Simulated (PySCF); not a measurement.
Species: C3HF2N2 (charge -1).
SMILES: `Fc1cnc(F)[n-]1`

Level: PBE0/pcSseg-1 in PySCF, non-relativistic, on one gas-phase PBE0-D3(BJ)/def2-SVP geometry that isn't relaxed in the solvent. The solvent is an IEF-PCM continuum (Bondi radii, 1.10 Å for H, scaled by 1.2). Specific hydrogen bonds and non-electrostatic terms are outside this model.

```
run  E − E(gas) (kcal/mol)  HOMO (eV)  HOMO–LUMO gap (eV)
gas                   0.00      -0.67                7.41
  P                 -32.13      -3.34                7.92
  Q                 -57.28      -5.35                7.91
```

Q: The runs were made in benzene and dimethylsulfoxide. Which run belongs to which solvent?

A: P = benzene, Q = dimethylsulfoxide. The dielectric constants are 2.271 (benzene), 46.83 (dimethylsulfoxide), and the energy falls further as ε rises. In this model the ground state sees the solvent through ε alone.

Q: How constant is the ratio of the lowering to 1 − 1/ε?

A: 
```json
{"solvent": "benzene", "1 − 1/ε": "0.560", "E − E(gas) (kcal/mol)": "-32.13", "ratio (kcal/mol)": "-57.4", "polarisation term (kcal/mol)": "-32.30"}
{"solvent": "dimethylsulfoxide", "1 − 1/ε": "0.979", "E − E(gas) (kcal/mol)": "-57.28", "ratio (kcal/mol)": "-58.5", "polarisation term (kcal/mol)": "-58.13"}
```

The ratio changes by +1.9 % in size from benzene to dimethylsulfoxide. The polarisation term is half the interaction of the solute with the induced surface charges.

Time and hardware: 3 timed runs behind this (PBE0/pcSseg-1 NMR shielding; inputs of 8 atoms) took 7.8 to 24 s of wall time each, on one thread (processor not recorded).
